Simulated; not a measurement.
Reactions of C2H5NS (`CC(N)=S`).

Calculated with an electronic-structure code (gas phase, PBE0-D4/def2-TZVP geometries, no zero-point term in ΔE). CCSD(T)/CBS adds triple-zeta CCSD(T) − MP2 to the extrapolated MP2 energy (def2 sets, frozen cores). This one scheme is used for every species, atoms too. Functionals use def2-TZVPP. Open shells (•) are unrestricted, without spin–orbit coupling. Spin–orbit coupling would lower the free atoms: a little for C, S. For Se outer-core shells are correlated without core-valence functions, so the limit isn't a true one: a few kJ/mol of doubt a bond, and 10 to 20 or more in all where bonds break to atoms. Scalar relativity is left out up to krypton. One conformer a species, not always the lowest.

```
                                          reaction  MP2/CBS(def2) (kJ/mol)  PBE0-D4 (kJ/mol)  ωB97M-V (kJ/mol)  ωB97X-V (kJ/mol)  CCSD(T)/CBS(def2) (kJ/mol)
            `CC(N)=S` + H₂Se → `CC(=S)[SeH]` + NH₃                      21                42                44                47                          29
             `CC(N)=S` + `C=N` → `C=NC(C)=S` + NH₃                      17                27                28                29                          21
                               `CC(N)=S` → `C=NCS`                     121               123               115               112                         111
`CC(N)=S` + `[OH][AlH2]` → `NC(=S)[O][AlH2]` + CH₄                      17                 4                 6                 4                          13
                 `CC(N)=S` → 2 C• + 5 H• + N• + S•                    3460              3442              3431              3422                        3403
             `CC(N)=S` + CH₃NH₂ → `CNC(N)=S` + CH₄                     -46               -52               -48               -50                         -42
```

Largest T1 diagnostic: 0.017, for `C=NC(C)=S`.

Wall-clock times of runs on species here (3 to 11 atoms): PBE0-D4/def2-TZVPP single point (12 runs), 0.25 to 3.1 s each; B97M-V/def2-TZVPP single point (9 runs), 1 to 9 s each; wB97X-V/def2-TZVPP single point (12 runs), 0.75 to 8 s each; PBE0-D4/def2-TZVP relaxation (12 runs), 0.85 s to 1.9 min each; PBE0-D4/def2-TZVP vibrational analysis (9 runs), 1.7 s to 2.3 min each; CCSD(T)/def2-TZVPP single point (12 runs), 0.55 s to 2.8 min each. They ran on 2 to 4 threads of various AMD EPYC and Arm Neoverse processors (where recorded). Some hosts were shared, so the times are rough. The program was a development build.
